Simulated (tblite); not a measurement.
Compound: C₅H₁₀O₂Si.
Atom-mapped SMILES: `[CH3:1][O:2][C@:3]1([C:4]([CH3:5])=[O:6])[CH2:7][SiH2:8]1` (hydrogens: H9, H10, H11 on C1; H12, H13, H14 on C5; H15, H16 on C7; H17, H18 on Si8)

Structure used (GFN2-xTB), in Å, numbered top down from 1:
```
atom  x, y, z in Å
C1     1.271    1.423   -0.953
O2     0.317    0.406   -1.186
C3     0.059   -0.405   -0.077
C4    -0.871    0.041    0.948
C5    -1.708    1.261    0.638
O6    -1.013   -0.599    1.981
C7     1.172   -1.371    0.369
Si8   -0.214   -2.294   -0.473
H9     2.226    1.007   -0.617
H10    0.917    2.140   -0.206
H11    1.415    1.931   -1.905
H12   -2.716    1.117    1.021
H13   -1.730    1.449   -0.432
H14   -1.279    2.125    1.146
H15    1.289   -1.435    1.442
H16    2.112   -1.232   -0.148
H17   -0.037   -2.589   -1.882
H18   -1.217   -2.966    0.322
```

Computed with GFN2-xTB (tblite): harmonic, unscaled wavenumbers at the GFN2-xTB geometry, gas phase. Against measured fundamentals such values can be off by several per cent, at times by over 20. Modes of hydrogen on silicon can be 10 to 20 % off. One conformer, not necessarily the lowest.

Harmonic wavenumbers (cm⁻¹): 72.3, 102.9, 106.2, 125.6, 142.1, 195.1, 231.5, 314.8, 343.7, 407.9, 460.7, 468.9, 514.0, 533.6, 554.0, 667.3, 683.6, 715.1, 758.0, 810.2, 921.7, 981.9, 1000.8, 1023.1, 1041.4, 1078.6, 1126.6, 1145.8, 1181.4, 1285.4, 1367.3, 1389.3, 1400.0, 1457.4, 1464.7, 1470.3, 1487.5, 1666.1, 2378.8, 2429.8, 2927.6, 2947.4, 3005.3, 3023.7, 3036.1, 3049.5, 3052.7, 3072.7.

A = 1976, B = 1727, C = 1151 MHz; mass 130.045 u (most abundant isotopes); point group C1, symmetry number 1.

Q: What is the zero-point energy?

A: ½Σν̃ = 29810 cm⁻¹ = 356.61 kJ/mol.

Q: Give the ideal-gas entropy at 200 K and 1 bar in the rigid-rotor, harmonic-oscillator model (classical rotation).

A: Translation 161.27, rotation 115.50, vibration 79.33: S = 356.1 J/(mol K).

Q: And Cp and H(200 K) − H(0)?

A: Cp = 125.50 J/(mol K), of which vibrations give 92.24 (their classical limit is 48 R = 399.1); H(200 K) − H(0) = 15.77 kJ/mol without the zero-point energy, 9.12 from vibrations.

Q: Which modes carry the vibrational entropy at 200 K?

A: 72.3 cm⁻¹: 13.84; 102.9 cm⁻¹: 11.00; 106.2 cm⁻¹: 10.75; 125.6 cm⁻¹: 9.43; 142.1 cm⁻¹: 8.48; 195.1 cm⁻¹: 6.15 J/(mol K); the other 42 give 19.67 together.

Q: Blend soft modes into free rotors: weight 1/[1 + (100 cm⁻¹/ν̃)⁴] for the oscillator and the rest for a rotor with moment μB/(μ + B), μ = h/(8π²ν), B = 10⁻⁴⁴ kg m². What vibrational entropy results?

A: 77.14 J/(mol K) in place of 79.33, which changes −T·S at 200 K by +0.44 kJ/mol.

Q: How do the functions run with temperature in this model?

A: 
| T (K) | S (J/(mol K)) | Cp (J/(mol K)) | H − H(0) (kJ/mol) | G − H(0) (kJ/mol) | ln q(vib) |
| --- | --- | --- | --- | --- | --- |
| 150 | 323.3 | 103.6 | 10.04 | -38.45 | 2.70 |
| 250 | 386.4 | 146.9 | 22.58 | -74.02 | 5.43 |
| 298.15 | 414.0 | 166.9 | 30.14 | -93.30 | 6.75 |
| 400 | 468.6 | 205.3 | 49.14 | -138.28 | 9.52 |
| 600 | 563.5 | 263.0 | 96.35 | -241.73 | 14.78 |
| 900 | 681.5 | 318.4 | 184.26 | -429.12 | 22.04 |

q(vib) and H(0) count from the zero-point level.

Hindered rotation and anharmonicity are outside this model. Other conformers, if any are populated, would add a mixing term that is left out. The structure is chiral; the term R ln 2 for an equal mix with its mirror image is left out.

The GFN2-xTB harmonic vibrations run behind this (18 atoms in its input) needed 2.1 s of wall time on one thread of Intel Xeon at 2.5 GHz, with a peak memory of 0.18 GiB. The host was shared with other jobs.
